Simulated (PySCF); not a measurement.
**How methods differ on the fine-structure interval of Mt⁷²⁺**

Mt⁷²⁺ [Kr] 4d1 [4d3/2^1, M_J = 3/2] → Mt⁷²⁺ [Kr] 4d1 [4d5/2^1, M_J = 5/2], as a difference of total energies. All numbers are calculated (PySCF 2.14, the two-component X2C-1e Hamiltonian, in an even-tempered Gaussian basis (15 s from 15 bohr⁻², ratio 2.8; 14 p from 20 bohr⁻², ratio 2.8; 9 d from 20 bohr⁻², ratio 2.8; 3 f from 70 bohr⁻², ratio 3)). Correlated levels: [Ar] 3d10 frozen; the 86 highest virtual spinors dropped. "Screened" scales the spin-orbit matrix elements by Boettger's factors to mimic the two-electron term; Breit and QED terms are absent.

```tsv
method	fine-structure interval (cm⁻¹)
GHF (screened spin-orbit)	1179600
GMP2 (screened spin-orbit)	1181900
GHF (bare spin-orbit)	1301700
```
